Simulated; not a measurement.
Someone proposes this structure and relaxes it. GaI2 (intended: SMILES [I][Ga][I]), all coordinates scaled by 1.25.

```xyz
3

Ga     0.9519     0.4616     0.3278
I     -0.8739     1.8944    -1.9821
I     -0.0780    -2.3560     1.6544
```
Charge 0, spin multiplicity 2.

Method: B3LYP (VWN5)/def2-TZVP with def2 ECPs, unrestricted as run.

After 8 energy evaluations the energy has fallen by 1.32 eV and the intended bonds are there. Against the start: Newly counted as bonds: Ga1–I2 (3.27 → 2.57 Å), Ga1–I3 (3.28 → 2.57 Å). The end point (C2v): minimum.

Final geometry:
```xyz
3

Ga     0.6985     0.3374     0.2415
I     -0.6688     1.5361    -1.5795
I     -0.0297    -1.8735     1.3381
```

At the end point <S²> = 0.75. Spin–orbit coupling is left out, which matters for heavy atoms. Bonds are judged by distance (1.2 times the sum of covalent radii, 1.32 for bridging hydrogen, 1.5 where pieces are held stiffly; atoms across a flat four-ring of two O, N, S or halogen bridges, and doubly bridged s-block atoms, are not joined).
